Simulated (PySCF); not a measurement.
Gas-phase reaction: 3 ethylsilane + 5 O2 → 2 Si(OH)3OCH3 + Si + 2 CH3OCH3

Energies from PySCF (xtb for GFN2), thermal terms from the rigid-rotor harmonic-oscillator model, ideal gas at 1 bar. † marks an energy on the PBE0/def2-TZVP geometry and frequencies; other levels use their own. MP2 and CCSD(T) freeze the core. Open shells (unrestricted): O2 (multiplicity 3), Si (multiplicity 3, electronic degeneracy 9); the rest are closed-shell singlets. GFN2 has no spin-polarisation term. Spin-orbit splitting is ignored; it lowers the true energy and changes the entropy of Si. No R ln 2 is added for the mirror-image form of Si(OH)3OCH3. Si(OH)3OCH3: computed as isolated molecules; such fragments, hydroxides, amides, oligomers or adducts are transient or little studied in the gas. MP2 isn't extrapolated to the basis-set limit; its ΔH°(298 K) is -2155.3 kJ in def2-SVP and -2465.6 kJ in def2-TZVPP. CCSD(T) isn't extrapolated to the basis-set limit. The harmonic model lacks anharmonicity and excited electronic states, which grow with temperature; levels with a mode under 35 cm⁻¹ are left out. Internal rotation in ethylsilane, Si(OH)3OCH3, CH3OCH3 is treated as a harmonic vibration of one conformer, which makes the entropy rough.

| level | ΔE electronic, kJ | ΔH°(298 K), kJ | ΔS°(298 K), J/K | ΔG°(1000 K), kJ |
|---|---|---|---|---|
| CCSD(T)/def2-SVP† | -2181 | -2074 | -466 | -1615 |
| GFN2-xTB | -3514 | -3424 | -466 | -2965 |
| HF/def2-TZVP† | -2249 | -2142 | -466 | -1683 |
| MP2/def2-SVP† | -2262 | -2155 | -466 | -1696 |
| PBE/def2-TZVP† | -2175 | -2069 | -466 | -1609 |
| PBE0/def2-TZVP | -2280 | -2173 | -466 | -1714 |
| r2SCAN/def2-TZVP† | -2270 | -2163 | -466 | -1704 |
| ωB97M-V/def2-TZVP† | -2414 | -2307 | -466 | -1848 |
| ωB97X-V/def2-TZVP† | -2292 | -2185 | -466 | -1726 |
ΔH° is lowest at GFN2-xTB and highest at PBE/def2-TZVP†. No reference value is set beside these.
